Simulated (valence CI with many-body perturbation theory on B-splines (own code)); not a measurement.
# Questions on Cn81+

Level of theory: configuration interaction combined with many-body perturbation theory (CI+MBPT): three valence electrons over a frozen Dirac-Fock core [Ar] 3d10, radial functions for each j: 11 s, 11 p, 10 d, 8 f, 5 g, 2 h, with the one-electron correlation potential Σ1 (screened to all orders), the two-electron term Σ2, the three-electron term Σ3, Breit, model QED; selected single and double excitations, second order for the rest, scaled by the run's own slope (own B-spline code, finite nucleus).

The last digits are not significant, and no measured levels were compared; by estimate large intervals hold to a few tenths of a per cent, small ones and those within an open d or f shell to about a per cent. The list stops below the first excitations out of the core. The start configuration was taken from a lighter ion of the sequence.

Levels are named by their leading jj configuration (3d3/2^4 stands for four electrons in 3d with j = 3/2), which in mixed levels can hold well under half, so a name can repeat and another be missing.

Rates and lifetimes use the calculated energies. Strong lines usually hold to 10 to 20 %, long lifetimes can be off by a factor of two.

Task: What is the ground level?

Result: (4s^2 4p1/2) J=1/2, composition 100 % 4s²4p ²P°, g = 0.643.

Task: How well does LS coupling describe the low levels?

Result: Among the lowest 20 levels the leading LS term, summed over configurations, holds 64 % on average. For single configurations the figures are 63 % in LS and 98 % in jj coupling. Terms mix most in the J = 3/2 level at 1485.9 eV, where the leading one holds 34 %.

Task: Among levels below 3258.8 eV, which E1 lines absorb most strongly from the ground level?

Result: to (4s^2 4d3/2) J=3/2 at 0.9737 nm, f = 1.28; to (4s 4p1/2 4p3/2) J=3/2 at 1.047 nm, f = 0.680; to (4s 4p1/2 4p3/2) J=1/2 at 1.044 nm, f = 0.580.

Task: Name the longest-lived excited levels whose lifetime is computed, and their main decay.

Result: (4s 4p3/2 4d5/2) J=9/2 at 2575.5 eV lives 150 ps, mostly by M1 to (4s 4p1/2 4d5/2) J=7/2; (4s^2 4p3/2) J=3/2 at 964.7 eV lives 87.2 ps, mostly by E1 to (4s 4p1/2^2) J=1/2.

Task: Where does the other parity begin?

Result: At (4s 4p1/2^2) J=1/2, 210.7 eV.

The calculation behind this took 88 s of wall time on one thread of Arm Neoverse V2. The host was shared with other jobs, which can slow a run.
